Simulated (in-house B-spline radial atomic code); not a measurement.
**RPA and G0W0 on HSE06: No⁺**

Configuration [Rn] 5f14 7s1, highest spin, mean-field start HSE06. Computed with a B-spline radial code for spherical atoms: all electrons, scalar-relativistic (spin-free one-electron X2C), finite nucleus, each spin shell either full or empty, empty states to l = 9 with an (l + 1/2)⁻⁴ tail; G0W0 by contour deformation at full frequency.

Without the two-electron picture change, the correlation of inner shells comes somewhat too large for so heavy an element.

RPA overbinds a lone outer s electron by self-correlation, and G0W0 tends to as well.

Command:
```bash
python run_gw.py task.json out
```
Settings (radii: box in bohr, nucleus in fm):
```
Z                        102
electrons                101
configuration            [Rn] 5f14 7s1
hamiltonian              x2c
method                   hse06
lmax                     9
rms_radius               5.89892
spin_polarised           True
box_radius               23.78
intervals                69
ion_configuration        [Rn] 5f14
```

Time taken, with all properties: 40 s on 1 thread of Arm Neoverse N1, on a shared host.

Energies (hartree):

```csv
term,value
mean-field total,-36599.12702
Hartree-Fock functional on these orbitals,-36588.79603
direct second order,-11.396
second-order exchange,2.7289
SOSEX correction,2.5284
```

Task: What is the RPA correlation energy, and what remains with SOSEX?

Result: RPA gives -9.7504 hartree (-2.63 eV per electron); RPA + SOSEX gives -7.222, and the second-order doubles -8.6675 hartree (no singles). SOSEX takes back 26 % of the RPA value.

Quasi-particle levels (eV):

```json
{"level": "7s up", "occupied": "yes", "mean field": "-10.319", "Σx - vxc": "-1.60", "Σc": "?", "QP weight": "?", "G0W0": "?"}
{"level": "7s down", "occupied": "no", "mean field": "-8.579", "Σx - vxc": "3.80", "Σc": "-1.99", "QP weight": "0.900", "G0W0": "-6.764"}
```

G0W0 = mean field + (Σx - vxc) + Σc, with Σc (partial-wave tail included) taken at the quasi-particle energy. Only the outer levels were computed. Levels of low weight are left out.

Task: Where does G0W0 put 7s up?

Result: At -13.171 eV, with Σc = -1.25 eV and a quasi-particle weight of 0.929. The tabulated removal energy is 12.93 ± 0.04 eV (NIST, tabulated theory); the calculation leaves out spin-orbit coupling, Breit and QED terms, and what these don't explain is the method's own error.

Task: What does it cost to remove one electron (to [Rn] 5f14) by differences of total energies, each species on its own start (correlation terms add to the Hartree-Fock functional)?

Result: HSE06 12.816 eV, Hartree-Fock functional 11.693 eV, + RPA 13.138 eV, + RPA + SOSEX 12.655 eV, + second order 13.928 eV. Tabulated: 12.93 ± 0.04 eV (NIST, tabulated theory); the calculation leaves out spin-orbit coupling, Breit and QED terms, and what these don't explain is the method's own error.
